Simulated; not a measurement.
Species: Cr4+. Configuration: [Ar] 3d2.

All-electron calculation, Dirac Kohn-Sham, PBE, spin-unpolarised, spherical densities, finite nucleus; open shells fill j = l - 1/2 first; Fermi nuclear charge, rms radius 3.6452 fm. Program: a radial shooting solver on a logarithmic mesh with Libxc functionals.

Energy parts (eV):
total: -28484.753
kinetic: 28824.191
electron-nucleus: -66810.598
Hartree: 10777.956
exchange-correlation: -1276.302

Orbitals (lengths in bohr, moments of r in powers of bohr; r(max) is where P^2 peaks):
| orbital | occ. | eigenvalue (eV) | <r^2> | r(max) | <1/r> | <r> | small-component weight |
|---|---|---|---|---|---|---|---|
| 1s1/2 | 2 | -5941.009 | 0.005433 | 0.04160 | 23.88 | 0.06356 | 7.42e-03 |
| 2s1/2 | 2 | -729.9651 | 0.1014 | 0.2436 | 5.068 | 0.2929 | 1.33e-03 |
| 2p1/2 | 2 | -629.1513 | 0.08198 | 0.1962 | 5.006 | 0.2579 | 1.31e-03 |
| 2p3/2 | 4 | -620.5128 | 0.08367 | 0.1986 | 4.930 | 0.2608 | 1.29e-03 |
| 3s1/2 | 2 | -132.7418 | 0.8798 | 0.7682 | 1.615 | 0.8753 | 2.97e-04 |
| 3p1/2 | 2 | -104.1839 | 0.9716 | 0.7791 | 1.504 | 0.9122 | 2.66e-04 |
| 3p3/2 | 4 | -103.0637 | 0.9870 | 0.7854 | 1.488 | 0.9195 | 2.63e-04 |
| 3d3/2 | 2 | -58.0520 | 1.274 | 0.7646 | 1.238 | 1.020 | 1.89e-04 |
| 3d5/2 | 0 | -57.9255 | 1.279 | 0.7664 | 1.235 | 1.022 | 1.88e-04 |
| 4s1/2 | 0 | -40.6728 | 5.525 | 2.047 | 0.6061 | 2.219 | 7.00e-05 |
| 4p1/2 | 0 | -33.4265 | 6.747 | 2.250 | 0.5475 | 2.446 | 6.03e-05 |
| 4p3/2 | 0 | -33.2392 | 6.817 | 2.264 | 0.5441 | 2.459 | 5.99e-05 |

The highest occupied level is 3d3/2 at -58.052 eV. The density falls to 0.001 e/bohr^3 at r = 2.54 bohr. Summed over all electrons, <r^2> = 10.91 bohr^2, which gives a Langevin (diamagnetic) susceptibility term of -8.64 x 10^-6 cm^3/mol. For comparison, the ionisation energy in NIST's Atomic Spectra Database is 69.46 eV (semi-empirical). In exact Kohn-Sham theory the highest level is minus the ionisation energy, but local and semilocal functionals leave it too shallow, through self-interaction and a potential that decays too fast; potentials with the right tail come closer. The electron density at the nucleus is 1.144e+04 e/bohr^3.

Beside tabulated values, note that spin-unpolarised runs miss the spin-polarisation part of the exchange energy of open shells.

The run behind this took 0.08 s on one thread (processor not recorded).
